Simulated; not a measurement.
Reactions of `FC=CC(F)F`.

Gas-phase electronic energies from the program, PBE0-D4/def2-TZVP geometries. CBS: MP2 limit from def2 TZ/QZ plus the TZ coupled-cluster correction, frozen cores. This one scheme is used for every species, atoms too. Double bonds are as drawn, so ΔE can hold a change between cis and trans. DFT in def2-TZVPP. Open shells (•) are unrestricted, without spin–orbit coupling. Spin–orbit coupling would lower the free atoms: a little for C, F. Elements past krypton have def2 core potentials. For In outer-core shells are correlated without core-valence functions, so the limit isn't a true one: a few kJ/mol of doubt a bond, and 10 to 20 or more in all where bonds break to atoms. Each species was taken in one conformer, which may not be the lowest.

| reaction | CCSD(T)/CBS(def2) (eV) |
| --- | --- |
| `F/C=C/C(F)F` + CH₄ → `CC(F)F` + `C=CF` | -0.05 |
| `F/C=C/C(F)F` → 3 C• + 3 F• + 3 H• | ? |
| `F/C=C/C(F)F` → `FCC=C(F)F` | 0.16 |
| `F/C=C/C(F)F` + `[CH3][InH2]` → `[CH3][InH]/[CH]=C\F` + `FCF` | -0.34 |

Question: Fill in the missing values. (Estimate.)

Answer: Computed: `F/C=C/C(F)F` → 3 C• + 3 F• + 3 H•: +38.57 eV.

Largest T1 diagnostic: 0.013, for `[CH3][InH]/[CH]=C\F`.

Wall-clock times of runs on species here (5 to 11 atoms): PBE0-D4/def2-TZVPP single point (8 runs), 0.25 to 4.2 s each; PBE0-D4/def2-TZVP vibrational analysis (8 runs), 1.7 s to 3.4 min each. They ran on 2 to 4 threads of various Arm Neoverse and Intel Xeon processors (where recorded). Some hosts were shared with other jobs. The program was a development build.
